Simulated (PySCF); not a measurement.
# Telling isomers of C7H10 apart by NMR

[PySCF: structure optimised with GFN2-xTB; GIAO PBE0/pcSseg-1 shieldings; J couplings at B3LYP/pcJ-1 (spin–dipole term left out of most H,H and C,H couplings); no solvent model; fast rotation and ring inversion assumed for equivalent nuclei; no relativistic terms; single conformer]

Chemical shifts δ = σref − σ; ¹H (σ = 31.72 ppm) and ¹³C (σ = 186.93 ppm) vs TMS, all at this level. Multiplet labels drop J under 1 Hz and among equivalent protons, and merge close values. Unscaled 3J(H,H) run several per cent high. Where no couplings were computed, multiplicities follow the n + 1 count of equivalent neighbours, and m marks all less simple cases (inequivalent or close neighbours, rings, F or P nearby). Vicinal couplings that depend on rotamer populations or ring flexing (ring, CH–CH, X–H and H–F types) are those of the one conformer. Shifts are as computed. Against solution values, carbons near 30 ppm lie about +3 ppm off and those near 130 ppm about +5 ppm. Of 1211 compounds with measured shifts, 218 miss one by over three times the rms of a fit or turn the order of signals round; such compounds aren't used in these exercises.

(1) Tabulate the signals of `C=CC(C=C)C=C`, `C=C/C=C/C(=C)C` and their relative energies.

(2) What is the quickest way to tell C=CC(C=C)C=C from C=C/C=C/C(=C)C?

## Answers

(1) 
| SMILES | carbon types | δC | δH | E rel. (kcal/mol) |
| --- | --- | --- | --- | --- |
| C=CC(C=C)C=C | 4×CH 3×CH2 | 148.8, 121.9, 60.4 | 5.99 (ddd, 3H), 5.43 (dd, 3H), 5.40 (dd, 3H), 3.35 (q of sept, 1H) | 16.8 |
| C=C/C=C/C(=C)C | 1×C 3×CH 2×CH2 1×CH3 | 150.1, 146.1, 143.7, 137.6, 125.7, 124.9, 21.4 | 6.67 (m, 1H), 6.53 (d, 1H), 6.36 (m, 1H), 5.56 (m, 1H), 5.45 (m, 1H), 5.41 (m, 1H), 5.32 (m, 1H), 1.98 (s, 3H) | 0.0 |

Energies are electronic energies at PBE0/pcSseg-1 on these geometries, without zero-point or thermal terms, each for the one conformer computed, which needn't be the lowest.

(2) Count the carbon signals: 3 against 7. The first has an allylic sp3 CH at 60.4 ppm, the second a fully substituted alkene carbon (C) at 150.1 ppm. Their most deshielded carbons lie at 148.8 and 150.1 ppm. In the proton spectra the most deshielded non-exchanging signals are 5.99 (ddd, J = 17.9, 11.6, 7.7 Hz, 3H) and 6.67 (m, 1H).

Wall time of the runs with 17 atoms in the input: PBE0/pcSseg-1 NMR shielding (2 runs), 16 to 32 s each; B3LYP/pcJ-1 indirect spin-spin coupling, 2.3 min. They ran on one thread (processor not recorded). This isn't a like-for-like benchmark.
